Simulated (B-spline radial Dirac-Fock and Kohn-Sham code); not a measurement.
# Atomic actinium: differential elastic cross section for electrons at 59.7 eV

These are calculated numbers from a radial atomic solver; the model is relativistic (Dirac) partial waves in the static field of the Dirac-Fock atom with Furness-McCarthy exchange, without polarisation or absorption potentials. Below a few hundred eV the neglected polarisation potential matters, most of all at small angles.

| θ (°) | dσ/dΩ (a₀²/sr) | Sherman function |
| --- | --- | --- |
| 0 | 241 | 0.000 |
| 10 | 132 | 0.008 |
| 20 | 24.8 | 0.023 |
| 30 | 1.60 | -0.078 |
| 40 | 1.14 | -0.254 |
| 50 | 1.45 | -0.051 |
| 60 | 0.721 | 0.266 |
| 70 | 0.537 | 0.555 |
| 80 | 0.722 | 0.274 |
| 90 | 0.532 | -0.057 |
| 100 | 0.594 | -0.396 |
| 110 | 1.77 | -0.166 |
| 120 | 3.09 | -0.062 |
| 130 | 2.67 | -0.014 |
| 140 | 0.751 | 0.055 |
| 150 | 0.364 | 0.015 |
| 160 | 3.86 | -0.017 |
| 170 | 9.35 | -0.008 |
| 180 | 12.0 | 0.000 |

**Question.** What integrated cross sections go with this distribution?

**Answer.** The total elastic cross section is 55.9 a₀², the first transport cross section 22.9 a₀² and the second, weighted with (3/2) sin²θ, 17.5 a₀². The mean deflection is ⟨1 − cos θ⟩ = 0.410, and 22 % of the collisions scatter beyond 90°.

On this grid of angles the cross section has minima near 40°, 70°, 90°, 150°, from interference among the few low partial waves with large phase shifts.
